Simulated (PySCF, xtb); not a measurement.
Al(F)2(Me)(SH2) (CH5AlF2S), SMILES S.[F][Al]([F])[CH3] (of its parts, which are bonded in the computed structure), neutral, multiplicity 1.

Harmonic wavenumbers (cm⁻¹) from xtb with GFN2-xTB at its own minimum, in rising order: 50, 58, 94, 113, 137, 179, 184, 246, 369, 392, 550, 619, 625, 763, 797, 1126, 1325, 1454, 1463, 2424, 2434, 2965, 2973, 2982.

Task: What does PBE-D3(BJ)/def2-SVP (PySCF) give at its own minimum? (An estimate is asked for; the answer gives what the named calculation found.)

Result: 71, 90, 93, 152, 178, 183, 231, 267, 378, 392, 578, 646, 659, 796, 871, 1144, 1171, 1380, 1382, 2600, 2622, 2970, 3066, 3072. Paired by order, the mean absolute difference is 54 cm⁻¹ and the zero-point energies are 34.8 and 35.7 kcal/mol.
